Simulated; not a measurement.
Bk I, configuration [Xe] 4f14 5d10 5f9 6s1 6p6 7s2 7p1 (not the ground configuration). Method: scalar-relativistic Kohn-Sham, LDA (Slater exchange, VWN5 correlation), spin-polarised, spherical densities, finite nucleus; open shells are filled with parallel spins first (spin-orbit coupling, left out, can overturn this in heavy ions); Fermi nuclear charge, rms radius 5.82 fm (estimated from 0.836 A^(1/3) + 0.57 fm); computed with a radial shooting solver on a logarithmic mesh with Libxc functionals.

Local quantities along the radius. ELF = 1/(1 + alpha^2) is the electron localisation function; alpha = (tau - tau_W)/tau_unif compares the Pauli kinetic energy density with that of the uniform gas (summed over spins); r v_xc is r times the local exchange-correlation potential of spin up (hartree bohr); s = |grad rho|/(2 (3 pi^2)^(1/3) rho^(4/3)) is the reduced gradient; -r V(r) is the screened charge that the Kohn-Sham potential of spin up presents (atomic units). tau is taken from the large components.

| r (bohr) | ELF | alpha | r v_xc | s | -r V(r) |
|---|---|---|---|---|---|
| 0.001004 | 1.000 | 0.02031 | -0.1310 | 0.9419 | 96.29 |
| 0.001404 | 0.999 | 0.02487 | -0.1674 | 0.8180 | 96.00 |
| 0.001949 | 0.999 | 0.03204 | -0.2103 | 0.7357 | 95.61 |
| 0.002728 | 0.998 | 0.04481 | -0.2619 | 0.6862 | 95.05 |
| 0.003787 | 0.995 | 0.06852 | -0.3181 | 0.6694 | 94.31 |
| 0.005299 | 0.986 | 0.1203 | -0.3777 | 0.6832 | 93.29 |
| 0.007356 | 0.945 | 0.2414 | -0.4317 | 0.7221 | 91.97 |
| 0.01029 | 0.762 | 0.5583 | -0.4770 | 0.7559 | 90.18 |
| 0.0144 | 0.420 | 1.175 | -0.5185 | 0.6669 | 87.84 |
| 0.02 | 0.358 | 1.340 | -0.5889 | 0.4030 | 84.92 |
| 0.02798 | 0.615 | 0.7907 | -0.7145 | 0.2828 | 81.12 |
| 0.03884 | 0.745 | 0.5848 | -0.8366 | 0.3787 | 76.51 |
| 0.05436 | 0.520 | 0.9611 | -0.8971 | 0.4742 | 70.79 |
| 0.07546 | 0.370 | 1.304 | -0.9754 | 0.2686 | 64.20 |
| 0.1056 | 0.671 | 0.6994 | -1.162 | 0.2481 | 56.47 |
| 0.1466 | 0.549 | 0.9057 | -1.217 | 0.4412 | 48.23 |
| 0.2051 | 0.363 | 1.326 | -1.266 | 0.2006 | 39.36 |
| 0.287 | 0.711 | 0.6368 | -1.477 | 0.2799 | 30.58 |
| 0.3984 | 0.452 | 1.102 | -1.368 | 0.5482 | 22.96 |
| 0.5575 | 0.441 | 1.127 | -1.335 | 0.2725 | 16.33 |
| 0.774 | 0.621 | 0.7805 | -1.435 | 0.4179 | 10.95 |
| 1.083 | 0.419 | 1.177 | -1.367 | 0.5276 | 6.874 |
| 1.503 | 0.484 | 1.032 | -1.263 | 0.6213 | 4.250 |
| 2.104 | 0.309 | 1.494 | -1.033 | 0.9927 | 2.576 |
| 2.921 | 0.165 | 2.249 | -0.8483 | 0.9876 | 1.625 |
| 4.087 | 0.556 | 0.8942 | -0.8146 | 1.024 | 1.120 |
| 5.719 | 0.515 | 0.9701 | -0.7150 | 1.744 | 0.7948 |
| 7.939 | 0.190 | 2.063 | -0.5174 | 3.471 | 0.5298 |
| 11.11 | 0.020 | 7.075 | -0.2854 | 9.307 | 0.2863 |
| 15.42 | 0.000 | 51.49 | -0.1114 | 35.29 | 0.1114 |

On this mesh the ELF has minima near r = 0.017, 0.075, 0.17, 0.47, 1.1, 2.9 bohr, which separate the shells, and maxima near 0.039 (0.75), 0.12 (0.69), 0.29 (0.71), 0.65 (0.63), 1.5 (0.48), 4.8 (0.62).

Run time: the calculation behind this took 0.33 s of wall time on one thread of Arm Neoverse V2. The host was shared with other jobs.
